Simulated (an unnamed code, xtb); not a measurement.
Isomers of C5H4ClFO2 in order of energy

9 gas-phase structures of C5H4ClFO2, from a drawn sample of its isomers (lower ones may exist). Each was relaxed with GFN2-xTB; where two conformers were screened, the lower at r2SCAN-D4/def2-SVP is listed:

A. `FCC1=C(Cl)OC=CO1`, a singlet
B. `O=C1OC[C@H](F)C=C1Cl`, a singlet
C. `FCC1=COC(Cl)=CO1`, a singlet
D. `F/C=C1\OC=C(CCl)O1`, a singlet
E. `CC1=C(Cl)C(=O)O[C@@H]1F`, a singlet
F. `O=C[C@@H]1C(Cl)=CO[C@H]1F`, a singlet
G. `FC1=C(Cl)OC=COC1`, a singlet
H. `O=C1OCC(F)=C1CCl`, a singlet
I. `O=C1OC=C[C@@H]1[C@@H](F)Cl`, a singlet

Question: Make a reasoned guess at their ranking by r2SCAN-D4/def2-SVP single-point energy.

Answer: Calculated order at r2SCAN-D4/def2-SVP: E (0.0), H (7.0), I (11.1), B (14.4), F (30.3), D (52.8), C (55.8), G (56.9), A (57.0) kcal/mol. Less than 1 kcal/mol parts G and A, so the order within that pair means little.

Energies above the lowest of each column, in kcal/mol; the last columns are at PBE-D3(BJ)/def2-SVP geometries and were run for some of them only (a dash: not run or not comparable):

| structure | GFN2-xTB | HF/STO-3G | r2SCAN-D4/def2-SVP | PBE-D3(BJ)/def2-SVP | CCSD(T)/def2-SVP + ΔMP2/def2-TZVPP |
| --- | --- | --- | --- | --- | --- |
| E | 0.0 | 0.9 | 0.0 | 0.0 | 0.0 |
| H | 5.5 | 0.0 | 7.0 | 6.4 | 7.3 |
| I | 7.3 | 6.5 | 11.1 | 10.4 | 9.5 |
| B | 10.6 | 15.6 | 14.4 | 13.8 | – |
| F | 21.5 | 20.1 | 30.3 | – | – |
| D | 22.8 | 25.9 | 52.8 | – | – |
| C | 27.5 | 33.8 | 55.8 | – | – |
| G | 29.1 | 40.1 | 56.9 | – | – |
| A | 28.8 | 35.2 | 57.0 | – | – |

CCSD(T)/def2-SVP + ΔMP2/def2-TZVPP puts E lowest of those it was run on; HF/STO-3G picks H. Flexible structures stand in one conformer each, not always the lowest. Frequencies (GFN2-xTB) were run for E, H, I alone. ΔMP2 is the change of the MP2 energy from the smaller to the larger basis.

Over these structures GFN2-xTB departs from r2SCAN-D4/def2-SVP by 12.3 kcal/mol on average once a common shift is removed. The r2SCAN-D4/def2-SVP energy: about 1.8 s on a shared host (unnamed code).

Hardware used for the timed runs behind this: 4 threads of Arm Neoverse V2. The machines were shared, and the unnamed code was a development build.
